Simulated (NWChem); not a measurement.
```json
[
 {"": "A", "SMILES": "[SiH3][Sb]([Cl])[Cl]", "formula": "SiSbH3Cl2", "geometry optimised at": "PBE0/def2-SVP"},
 {"": "B", "SMILES": "[SiH3][Al]([Cl])[Cl]", "formula": "AlSiH3Cl2", "geometry optimised at": "PBE0/def2-SVP"},
 {"": "C", "SMILES": "C(/Cl)=C/Br", "formula": "C2H2BrCl", "geometry optimised at": "PBE0/def2-SVP"},
 {"": "D", "SMILES": "NBCl", "formula": "BNH3Cl", "geometry optimised at": "PBE0/def2-SVP"}
]
```

### Question
Rank by vertical ionisation energy (ΔSCF), lowest first, as NWChem gives it at PBE0/def2-SVP; def2 core potentials past Kr. Flexible species stand in one conformer each, which need not be the lowest.

### Answer
A (9.20 eV), C (9.41 eV), B (10.31 eV), D (10.69 eV)
